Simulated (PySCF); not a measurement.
# Two-component Hartree-Fock for Fr⁵⁹⁺ (francium, charge +59)

Start: [Ar] 3d10. Calculated with PySCF 2.14 in an uncontracted even-tempered set (17 s from 6.3 bohr⁻², ratio 2.6; 15 p from 8.2 bohr⁻², ratio 2.6; 10 d from 8.2 bohr⁻², ratio 2.6; 5 f from 8.4 bohr⁻², ratio 2.8): generalised Hartree-Fock with the X2C-1e Hamiltonian and a Gaussian nucleus; spin-orbit coupling (SO) screened by Boettger's factors.

```json
{"spinor shell": "1s1/2", "electrons": "2", "ε, screened SO (eV)": "-105295.3", "weight of nominal j (screened SO)": "1.000", "rms radius, screened SO (bohr)": "0.0166"}
{"spinor shell": "2s1/2", "electrons": "2", "ε, screened SO (eV)": "-22282.3", "weight of nominal j (screened SO)": "1.000", "rms radius, screened SO (bohr)": "0.0670"}
{"spinor shell": "2p1/2", "electrons": "2", "ε, screened SO (eV)": "-21573.9", "weight of nominal j (screened SO)": "1.000", "rms radius, screened SO (bohr)": "0.0564"}
{"spinor shell": "3s1/2", "electrons": "2", "ε, screened SO (eV)": "-8016.6", "weight of nominal j (screened SO)": "1.000", "rms radius, screened SO (bohr)": "0.168"}
{"spinor shell": "3p1/2", "electrons": "2", "ε, screened SO (eV)": "-7705.9", "weight of nominal j (screened SO)": "1.000", "rms radius, screened SO (bohr)": "0.159"}
{"spinor shell": "3p3/2", "electrons": "4", "ε, screened SO (eV)": "-6999.2", "weight of nominal j (screened SO)": "1.000", "rms radius, screened SO (bohr)": "0.175"}
{"spinor shell": "3d3/2", "electrons": "4", "ε, screened SO (eV)": "-6521.8", "weight of nominal j (screened SO)": "1.000", "rms radius, screened SO (bohr)": "0.152"}
{"spinor shell": "3d5/2", "electrons": "6", "ε, screened SO (eV)": "-6373.2", "weight of nominal j (screened SO)": "1.000", "rms radius, screened SO (bohr)": "0.156"}
```

Where does 2p3/2 lie, and what is the 2p spin-orbit splitting (screened SO)?

At -18644.2 eV, 2929.7 eV above 2p1/2.

```tsv
quantity	screened SO
E (hartree)	-21371.05438
M_J	0
⟨J²⟩	0.000
⟨L²⟩	0.129
⟨S²⟩	0.129
```

Breit and QED terms are absent; they matter most for the inner s and p1/2 levels.

Densities and radii are taken from the X2C orbitals without a picture-change correction, which distorts them close to the nucleus.

Timing: the PySCF run behind this took 11 s (wall time) on one thread of Arm Neoverse V2. The host was shared, so the time is rough. Work shared with other runs, such as the integrals, isn't counted.
